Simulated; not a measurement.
Spin states of Si(Me)(OEt)2H, started from a rough parent molecule geometry. Each multiplicity (1, 3) was relaxed separately from this start (or a copy with other small noise):

```xyz
22

Si     0.0937    -1.2447     0.4833
C     -0.6006    -2.5513    -0.6529
O     -0.9794    -0.1856     1.0438
C     -1.8257     0.6472     0.3424
C     -2.5388     1.5678     1.3445
O      1.2939    -0.6285    -0.3864
C      2.1948     0.4458    -0.1095
C      2.7746     0.9710    -1.3660
H      0.4977    -1.7168     1.8405
H     -0.9869    -2.1662    -1.5319
H     -1.3657    -3.1253    -0.1587
H      0.2212    -3.2783    -0.9857
H     -1.2450     1.2716    -0.3522
H     -2.5382     0.1024    -0.2311
H     -3.1098     0.9428     2.0337
H     -3.3230     2.1968     0.7898
H     -1.8330     2.1783     1.8924
H      1.5824     1.2013     0.4709
H      2.9201     0.0220     0.5693
H      1.9653     1.4248    -2.0217
H      3.5056     1.7713    -1.1274
H      3.2967     0.1536    -1.8872
```

Charge 0. Energies are electronic, without zero-point terms. Runs at multiplicity 5 are not shown (unconverged, doubtful or too high), so this orders the listed states alone. The multiplicity alone is fixed; the spatial state is the one that the search reached.

Results with PBE0/def2-SVP (unrestricted):

```tsv
state	ΔE (kcal/mol)	<S²>	point group	bonding	Hessian
singlet	0.0	0.00	C1	same bonds, tetrahedral	very flat minimum (lowest mode 18 cm⁻¹; its symmetry is not resolved)
triplet	109.8	2.01	C1	complex of C3H9OSi + C2H5O (closest contact O···H 2.6 Å)	very flat minimum (lowest mode 18 cm⁻¹; its symmetry is not resolved)
```

- singlet: distances Si1–C2 1.860 Å, Si1–O3 1.665 Å, Si1–O6 1.664 Å, Si1–H9 1.490 Å; angles at Si1 104, 106, 110, 111, 112, 114°.
- triplet: distances Si1–C2 1.874 Å, Si1–O6 1.683 Å, Si1–H9 1.511 Å; angles at Si1 105, 107, 112°.

triplet: Which piece holds the spin is not read from the run.
triplet: Distances between the pieces and their soft modes are only loosely converged.
